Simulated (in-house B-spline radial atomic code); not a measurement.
Fl³⁺. Computed with a B-spline radial atomic code. Model: all-electron spherical atom, spin shells full or empty, radial basis limit, no spin-orbit coupling, Breit or QED, empty-state partial waves extrapolated as (l+1/2)^-4, RPA, G0W0 and static COHSEX of the highest shell as one setting changes (uncorrelated shells keep exact exchange).

Configuration taken from the isoelectronic series.

In a row where one electron alone is correlated, RPA and GW hold only self-correlation.

Without the two-electron picture change, core correlation of heavy ions comes too large.

Given: element Fl; charge 3; filled core Rn; hamiltonian one-electron scalar X2C; mean-field start PBE0; highest l of empty states 9; nuclear rms radius 6.1036 fm; highest mean-field shell 7s up.

Shell: 5f 7 7, 6d 5 5, 7s 1 0 (electrons up and down).

| lowest nl shells left uncorrelated | RPA correlation energy (hartree) | G0W0 level (eV) | G0W0 minus most complete (meV) | COHSEX level (eV) | linearised minus solved G0W0 (meV) |
| --- | --- | --- | --- | --- | --- |
| 0 | -10.872 | -46.466 | 0 | -48.675 | -39.3 |
| 1 | -10.393 | -46.466 | 0.2 | -48.674 | -39.3 |
| 2 | ? | ? | ? | ? | ? |
| 3 | -9.4098 | -46.465 | 0.6 | -48.674 | -39.3 |
| 4 | -9.1959 | -46.468 | -1.6 | -48.679 | -39.3 |
| 5 | -8.5248 | -46.467 | -0.6 | -48.679 | -39.3 |
| 6 | -7.3804 | -46.461 | 5.1 | -48.669 | -39.2 |
| 7 | -7.1874 | -46.468 | -2.3 | -48.687 | -39.3 |
| 8 | -6.5947 | -46.467 | -1.5 | -48.692 | -39.3 |
| 9 | ? | ? | ? | ? | ? |
| 10 | -3.9732 | -46.408 | 58.1 | -48.602 | -37.9 |
| 11 | -3.822 | -46.423 | 43.2 | -48.638 | -38.3 |
| 12 | -3.3251 | -46.428 | 37.8 | -48.662 | -38.4 |
| 13 | -2.4353 | -46.403 | 62.8 | -48.603 | -37.9 |
| 14 | -2.2455 | -46.457 | 8.8 | -48.708 | -39.2 |
| 15 | -0.8793 | -46.168 | 298.1 | -48.222 | -33 |
| 16 | -0.54611 | -46.18 | 285.6 | -48.288 | -35.5 |
| 17 | -0.0096428 | -45.355 | 1110.6 | -45.923 | 0.8 |

Problem. What follows for lowest nl shells left uncorrelated = 9?

Solution. RPA correlation energy -5.534 hartree; G0W0 level -46.454 eV; G0W0 minus most complete 12 meV; COHSEX level -48.67 eV; linearised minus solved G0W0 -39 meV.

Problem. What follows for lowest nl shells left uncorrelated = 2?

Solution. RPA correlation energy -10.128 hartree; G0W0 level -46.466 eV; G0W0 minus most complete -0.4 meV; COHSEX level -48.676 eV; linearised minus solved G0W0 -39.3 meV.

Run times: 18 timed runs behind this needed 1.4 to 15 s of wall time each (median 7.3 s), on one thread of Arm Neoverse V1. The hosts were shared with other jobs, which can slow a run.
